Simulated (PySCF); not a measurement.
di-tert-butyl telluride (C8H18Te), SMILES CC(C)(C)[Te]C(C)(C)C.

Geometry optimised at B3LYP-D3(BJ)/def2-SVP. The def2 effective core potentials stand for the cores of Te; spin–orbit coupling is left out.

The numbers are results of B3LYP-D3(BJ)/def2-SVP in PySCF, not measurements.

Frequencies are harmonic and unscaled.

```json
[
 {"mode": "1", "ν (cm⁻¹)": "57", "IR (km/mol)": "0.2", "moving atoms (share of kinetic energy)": "C 57 %, H 25 %, Te 18 %"},
 {"mode": "2", "ν (cm⁻¹)": "67", "IR (km/mol)": "0.0", "moving atoms (share of kinetic energy)": "C 69 %, H 31 %"},
 {"mode": "3", "ν (cm⁻¹)": "116", "IR (km/mol)": "0.0", "moving atoms (share of kinetic energy)": "C 60 %, Te 20 %, H 20 %"},
 {"mode": "4", "ν (cm⁻¹)": "216", "IR (km/mol)": "0.4", "moving atoms (share of kinetic energy)": "C 63 %, H 36 %"},
 {"mode": "5", "ν (cm⁻¹)": "229", "IR (km/mol)": "0.1", "moving atoms (share of kinetic energy)": "C 61 %, H 38 %"},
 {"mode": "6", "ν (cm⁻¹)": "236", "IR (km/mol)": "0.2", "moving atoms (share of kinetic energy)": "C 67 %, H 30 %"},
 {"mode": "7", "ν (cm⁻¹)": "246", "IR (km/mol)": "0.0", "moving atoms (share of kinetic energy)": "H 92 %"},
 {"mode": "8", "ν (cm⁻¹)": "253", "IR (km/mol)": "0.0", "moving atoms (share of kinetic energy)": "H 91 %, C 9 %"},
 {"mode": "9", "ν (cm⁻¹)": "254", "IR (km/mol)": "0.2", "moving atoms (share of kinetic energy)": "C 48 %, H 43 %, Te 10 %"},
 {"mode": "10", "ν (cm⁻¹)": "265", "IR (km/mol)": "0.2", "moving atoms (share of kinetic energy)": "C 41 %, Te 32 %, H 27 %"},
 {"mode": "11", "ν (cm⁻¹)": "279", "IR (km/mol)": "0.3", "moving atoms (share of kinetic energy)": "H 45 %, C 38 %, Te 17 %"},
 {"mode": "12", "ν (cm⁻¹)": "297", "IR (km/mol)": "0.0", "moving atoms (share of kinetic energy)": "H 92 %"},
 {"mode": "13", "ν (cm⁻¹)": "301", "IR (km/mol)": "0.1", "moving atoms (share of kinetic energy)": "H 82 %, C 17 %"},
 {"mode": "14", "ν (cm⁻¹)": "305", "IR (km/mol)": "0.0", "moving atoms (share of kinetic energy)": "H 82 %, C 16 %"},
 {"mode": "15", "ν (cm⁻¹)": "308", "IR (km/mol)": "0.1", "moving atoms (share of kinetic energy)": "H 92 %, C 8 %"},
 {"mode": "16", "ν (cm⁻¹)": "384", "IR (km/mol)": "0.0", "moving atoms (share of kinetic energy)": "C 58 %, H 42 %"},
 {"mode": "17", "ν (cm⁻¹)": "391", "IR (km/mol)": "0.0", "moving atoms (share of kinetic energy)": "C 59 %, H 41 %"},
 {"mode": "18", "ν (cm⁻¹)": "392", "IR (km/mol)": "0.0", "moving atoms (share of kinetic energy)": "C 59 %, H 41 %"},
 {"mode": "19", "ν (cm⁻¹)": "405", "IR (km/mol)": "0.4", "moving atoms (share of kinetic energy)": "C 60 %, H 38 %"},
 {"mode": "20", "ν (cm⁻¹)": "501", "IR (km/mol)": "5.4", "moving atoms (share of kinetic energy)": "C 61 %, H 37 %"},
 {"mode": "21", "ν (cm⁻¹)": "503", "IR (km/mol)": "0.9", "moving atoms (share of kinetic energy)": "C 60 %, H 39 %"},
 {"mode": "22", "ν (cm⁻¹)": "814", "IR (km/mol)": "0.0", "moving atoms (share of kinetic energy)": "C 73 %, H 27 %"},
 {"mode": "23", "ν (cm⁻¹)": "815", "IR (km/mol)": "0.4", "moving atoms (share of kinetic energy)": "C 73 %, H 27 %"},
 {"mode": "24", "ν (cm⁻¹)": "943", "IR (km/mol)": "0.1", "moving atoms (share of kinetic energy)": "H 60 %, C 40 %"},
 {"mode": "25", "ν (cm⁻¹)": "943", "IR (km/mol)": "0.4", "moving atoms (share of kinetic energy)": "H 61 %, C 39 %"},
 {"mode": "26", "ν (cm⁻¹)": "947", "IR (km/mol)": "0.4", "moving atoms (share of kinetic energy)": "H 61 %, C 39 %"},
 {"mode": "27", "ν (cm⁻¹)": "948", "IR (km/mol)": "0.2", "moving atoms (share of kinetic energy)": "H 61 %, C 39 %"},
 {"mode": "28", "ν (cm⁻¹)": "960", "IR (km/mol)": "0.0", "moving atoms (share of kinetic energy)": "H 82 %, C 18 %"},
 {"mode": "29", "ν (cm⁻¹)": "961", "IR (km/mol)": "0.0", "moving atoms (share of kinetic energy)": "H 83 %, C 17 %"},
 {"mode": "30", "ν (cm⁻¹)": "1028", "IR (km/mol)": "1.3", "moving atoms (share of kinetic energy)": "H 67 %, C 33 %"},
 {"mode": "31", "ν (cm⁻¹)": "1034", "IR (km/mol)": "0.4", "moving atoms (share of kinetic energy)": "H 68 %, C 32 %"},
 {"mode": "32", "ν (cm⁻¹)": "1035", "IR (km/mol)": "1.5", "moving atoms (share of kinetic energy)": "H 68 %, C 32 %"},
 {"mode": "33", "ν (cm⁻¹)": "1036", "IR (km/mol)": "3.3", "moving atoms (share of kinetic energy)": "H 69 %, C 31 %"},
 {"mode": "34", "ν (cm⁻¹)": "1160", "IR (km/mol)": "143.1", "moving atoms (share of kinetic energy)": "C 51 %, H 49 %"},
 {"mode": "35", "ν (cm⁻¹)": "1173", "IR (km/mol)": "19.7", "moving atoms (share of kinetic energy)": "C 51 %, H 49 %"},
 {"mode": "36", "ν (cm⁻¹)": "1233", "IR (km/mol)": "0.9", "moving atoms (share of kinetic energy)": "C 67 %, H 33 %"},
 {"mode": "37", "ν (cm⁻¹)": "1239", "IR (km/mol)": "0.5", "moving atoms (share of kinetic energy)": "C 68 %, H 32 %"},
 {"mode": "38", "ν (cm⁻¹)": "1241", "IR (km/mol)": "2.6", "moving atoms (share of kinetic energy)": "C 68 %, H 32 %"},
 {"mode": "39", "ν (cm⁻¹)": "1244", "IR (km/mol)": "1.1", "moving atoms (share of kinetic energy)": "C 69 %, H 31 %"},
 {"mode": "40", "ν (cm⁻¹)": "1383", "IR (km/mol)": "3.5", "moving atoms (share of kinetic energy)": "H 78 %, C 22 %"},
 {"mode": "41", "ν (cm⁻¹)": "1386", "IR (km/mol)": "0.1", "moving atoms (share of kinetic energy)": "H 78 %, C 22 %"},
 {"mode": "42", "ν (cm⁻¹)": "1386", "IR (km/mol)": "16.6", "moving atoms (share of kinetic energy)": "H 78 %, C 22 %"},
 {"mode": "43", "ν (cm⁻¹)": "1387", "IR (km/mol)": "9.4", "moving atoms (share of kinetic energy)": "H 78 %, C 22 %"},
 {"mode": "44", "ν (cm⁻¹)": "1407", "IR (km/mol)": "0.9", "moving atoms (share of kinetic energy)": "H 81 %, C 19 %"},
 {"mode": "45", "ν (cm⁻¹)": "1412", "IR (km/mol)": "0.2", "moving atoms (share of kinetic energy)": "H 81 %, C 19 %"},
 {"mode": "46", "ν (cm⁻¹)": "1446", "IR (km/mol)": "0.3", "moving atoms (share of kinetic energy)": "H 96 %"},
 {"mode": "47", "ν (cm⁻¹)": "1447", "IR (km/mol)": "0.0", "moving atoms (share of kinetic energy)": "H 96 %"},
 {"mode": "48", "ν (cm⁻¹)": "1456", "IR (km/mol)": "0.2", "moving atoms (share of kinetic energy)": "H 96 %"},
 {"mode": "49", "ν (cm⁻¹)": "1457", "IR (km/mol)": "0.0", "moving atoms (share of kinetic energy)": "H 96 %"},
 {"mode": "50", "ν (cm⁻¹)": "1459", "IR (km/mol)": "1.3", "moving atoms (share of kinetic energy)": "H 96 %"},
 {"mode": "51", "ν (cm⁻¹)": "1460", "IR (km/mol)": "0.4", "moving atoms (share of kinetic energy)": "H 96 %"},
 {"mode": "52", "ν (cm⁻¹)": "1468", "IR (km/mol)": "7.9", "moving atoms (share of kinetic energy)": "H 95 %"},
 {"mode": "53", "ν (cm⁻¹)": "1472", "IR (km/mol)": "3.8", "moving atoms (share of kinetic energy)": "H 95 %"},
 {"mode": "54", "ν (cm⁻¹)": "1474", "IR (km/mol)": "7.2", "moving atoms (share of kinetic energy)": "H 95 %"},
 {"mode": "55", "ν (cm⁻¹)": "1477", "IR (km/mol)": "4.7", "moving atoms (share of kinetic energy)": "H 95 %"},
 {"mode": "56", "ν (cm⁻¹)": "1488", "IR (km/mol)": "9.4", "moving atoms (share of kinetic energy)": "H 95 %"},
 {"mode": "57", "ν (cm⁻¹)": "1488", "IR (km/mol)": "3.5", "moving atoms (share of kinetic energy)": "H 96 %"},
 {"mode": "58", "ν (cm⁻¹)": "3002", "IR (km/mol)": "1.1", "moving atoms (share of kinetic energy)": "H 96 %"},
 {"mode": "59", "ν (cm⁻¹)": "3002", "IR (km/mol)": "38.4", "moving atoms (share of kinetic energy)": "H 96 %"},
 {"mode": "60", "ν (cm⁻¹)": "3005", "IR (km/mol)": "3.5", "moving atoms (share of kinetic energy)": "H 96 %"},
 {"mode": "61", "ν (cm⁻¹)": "3006", "IR (km/mol)": "37.9", "moving atoms (share of kinetic energy)": "H 96 %"},
 {"mode": "62", "ν (cm⁻¹)": "3010", "IR (km/mol)": "156.4", "moving atoms (share of kinetic energy)": "H 96 %"},
 {"mode": "63", "ν (cm⁻¹)": "3012", "IR (km/mol)": "33.1", "moving atoms (share of kinetic energy)": "H 96 %"},
 {"mode": "64", "ν (cm⁻¹)": "3084", "IR (km/mol)": "6.1", "moving atoms (share of kinetic energy)": "H 91 %, C 9 %"},
 {"mode": "65", "ν (cm⁻¹)": "3085", "IR (km/mol)": "19.1", "moving atoms (share of kinetic energy)": "H 91 %, C 9 %"},
 {"mode": "66", "ν (cm⁻¹)": "3093", "IR (km/mol)": "43.1", "moving atoms (share of kinetic energy)": "H 92 %, C 8 %"},
 {"mode": "67", "ν (cm⁻¹)": "3093", "IR (km/mol)": "0.0", "moving atoms (share of kinetic energy)": "H 92 %, C 8 %"},
 {"mode": "68", "ν (cm⁻¹)": "3099", "IR (km/mol)": "28.4", "moving atoms (share of kinetic energy)": "H 92 %, C 8 %"},
 {"mode": "69", "ν (cm⁻¹)": "3101", "IR (km/mol)": "8.1", "moving atoms (share of kinetic energy)": "H 92 %, C 8 %"},
 {"mode": "70", "ν (cm⁻¹)": "3118", "IR (km/mol)": "26.5", "moving atoms (share of kinetic energy)": "H 91 %, C 9 %"},
 {"mode": "71", "ν (cm⁻¹)": "3118", "IR (km/mol)": "0.1", "moving atoms (share of kinetic energy)": "H 90 %, C 10 %"},
 {"mode": "72", "ν (cm⁻¹)": "3132", "IR (km/mol)": "18.4", "moving atoms (share of kinetic energy)": "H 90 %, C 10 %"},
 {"mode": "73", "ν (cm⁻¹)": "3134", "IR (km/mol)": "2.7", "moving atoms (share of kinetic energy)": "H 90 %, C 10 %"},
 {"mode": "74", "ν (cm⁻¹)": "3141", "IR (km/mol)": "8.6", "moving atoms (share of kinetic energy)": "H 91 %, C 9 %"},
 {"mode": "75", "ν (cm⁻¹)": "3142", "IR (km/mol)": "21.1", "moving atoms (share of kinetic energy)": "H 91 %, C 9 %"}
]
```
